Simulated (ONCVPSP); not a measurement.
# Scattering properties, ONCV potential for No

- Element: nobelium (No)
- Generator: ONCVPSP 4.0.1
- Type: optimised norm-conserving Vanderbilt (ONCV)
- Functional: LDA (Perdew-Wang 92)
- Relativity: fully relativistic
- Frozen core: [Xe] 4f14 5d10 5f13
- Valence charge: 11
- Reference configuration: 6s2 6p6 6d1 7s2
- Partial waves: 6s+7s: rc 2.05 bohr, ncon 3, nbas 6, qcut 6.2 1/bohr, 2 projectors; 6p: rc 1.55 bohr, ncon 4, nbas 7, qcut 4.6 1/bohr, 2 projectors, debl 3.2 Ha; 6d: rc 2.80 bohr, ncon 4, nbas 7, qcut 3 1/bohr, 1 projector
- Local potential: polynomial inside 1.25 bohr (lpopt 5, dvloc0 0 Ha)
- Core correction: none

Open shells are filled in proportion to 2j + 1.

The phase is arctan(r·R′/R) of the radial function R(r), unwrapped; energies in Ha, scanned from -4 to 5 Ha. A pole is an energy at which the radial function vanishes at the test radius. The pseudo phase is shifted by a multiple of π to meet the all-electron one at the reference energy, and phase errors are pseudo minus all-electron; the curves can meet again beyond the range given. Levels narrower than the energy grid can be missing from the lists of poles. Where the grid stepped over a known ghost or core level, its pole and its step of π were put in at the level’s energy.

| channel | radius (bohr) | reference energy (Ha) | poles, all-electron | poles, pseudo | unbroken range about the reference energy with phases within 0.05 rad | phase error 1 Ha above the reference energy (rad) |
| --- | --- | --- | --- | --- | --- | --- |
| s | 2.08 | -0.19 | -2.32, 4.03 | -2.32, -1.07, 3.99 | above -1.1 | +0.002 |
| p3/2 | 1.58 | -0.94 | 2.05 | 2.05 | below 4.9 | -0.000 |
| p1/2 | 1.58 | -1.58 | 0.19 | 0.19 | below 4.8 | -0.000 |
| d5/2 | 2.84 | -0.05 | 0.48, 3.66 | 0.48, 2.73, 4.60 | below 1.6 | +0.003 |
| d3/2 | 2.84 | -0.07 | 0.38, 3.49 | 0.38, 3.32, 4.59 | below 1.1 | +0.023 |

Note: ghosts flagged at negative energy: s at -29.2 eV; GHOST(+) flagged for d3/2 at 96.9 eV, p3/2 at 145.8 eV, p1/2 at 221.1 eV. A true bound ghost makes a file unfit for plane-wave use.

Phases in the p1/2 channel:

```tsv
E (Ha)	all-electron	pseudo
-3.98	1.023	1.022
-3.50	0.847	0.846
-3.02	0.484	0.482
-2.54	-0.221	-0.222
-2.06	-0.879	-0.879
-1.58	-1.205	-1.205
-1.10	-1.369	-1.369
-0.62	-1.467	-1.467
-0.14	-1.534	-1.534
0.34	-1.586	-1.586
0.82	-1.630	-1.630
1.30	-1.671	-1.671
1.78	-1.713	-1.713
2.26	-1.759	-1.759
2.74	-1.815	-1.815
3.22	-1.888	-1.888
3.70	-1.994	-1.997
4.18	-2.171	-2.180
4.66	-2.503	-2.538
```

The ONCVPSP run behind this took 7.9 s of wall time on one thread (processor not recorded).
